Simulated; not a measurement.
Reactions of C$_{2}$H$_{10}$BNSi (`CCBN[SiH3]`).

Isolated molecules relaxed with PBE0-D4/def2-TZVP; ΔE leaves out vibrations. CBS: MP2 limit from def2 TZ/QZ plus the TZ coupled-cluster correction, frozen cores. This one scheme is used for every species. Functionals use def2-TZVPP. def2 core potentials past Kr. For Se, W outer-core shells are correlated without core-valence functions, which leaves a few kJ/mol of doubt a bond. Scalar relativity is left out up to krypton. Each species was taken in one conformer, which may not be the lowest.

```json
{"reaction": "`CCBN[SiH3]` + `C[N](C)[W]([OH])(=[S])=[S]` → `C[O][W](=[S])(=[S])[N](C)C` + `CBN[SiH3]`", "CCSD(T)/CBS(def2) (kcal/mol)": "?"}
{"reaction": "`CCBN[SiH3]` + CH₄ → `CBN[SiH3]` + ethane", "CCSD(T)/CBS(def2) (kcal/mol)": "0.0"}
{"reaction": "`CCBN[SiH3]` + `F[SiH]([SiH3])Cl` → `C[SiH2][SiH](F)Cl` + `CBN[SiH3]`", "CCSD(T)/CBS(def2) (kcal/mol)": "-12.2"}
{"reaction": "`CCBN[SiH3]` + `CSS` → `CCSSC` + `BN[SiH3]`", "CCSD(T)/CBS(def2) (kcal/mol)": "6.1"}
{"reaction": "`CCBN[SiH3]` + orthosilicic acid → `CCO[Si](O)(O)O` + `BN[SiH3]`", "CCSD(T)/CBS(def2) (kcal/mol)": "18.9"}
{"reaction": "`CCBN[SiH3]` + H₂Se → `CCB[SeH]` + `N[SiH3]`", "CCSD(T)/CBS(def2) (kcal/mol)": "?"}
```

(1) Fill in the missing values. (Estimate.)

Largest T1 diagnostic: 0.021, for `C[N](C)[W]([OH])(=[S])=[S]`.

## Answers

(1) The calculation gave: `CCBN[SiH3]` + `C[N](C)[W]([OH])(=[S])=[S]` → `C[O][W](=[S])(=[S])[N](C)C` + `CBN[SiH3]`: +8.2 kcal/mol; `CCBN[SiH3]` + H₂Se → `CCB[SeH]` + `N[SiH3]`: +10.3 kcal/mol.

Wall-clock times of runs on species here (3 to 17 atoms): PBE0-D4/def2-TZVPP single point (16 runs), 0.25 to 8 s each on 2 to 4 threads, plus one NVIDIA H100 GPU for 3 of the runs; PBE0-D4/def2-TZVP vibrational analysis (11 runs), 1.7 s to 4.1 min each on 2 to 4 threads, plus one NVIDIA H100 GPU for one of the runs. They ran on various AMD EPYC, Arm Neoverse and Intel Xeon processors (where recorded). Some hosts and some GPUs were shared, and the program was a development build.
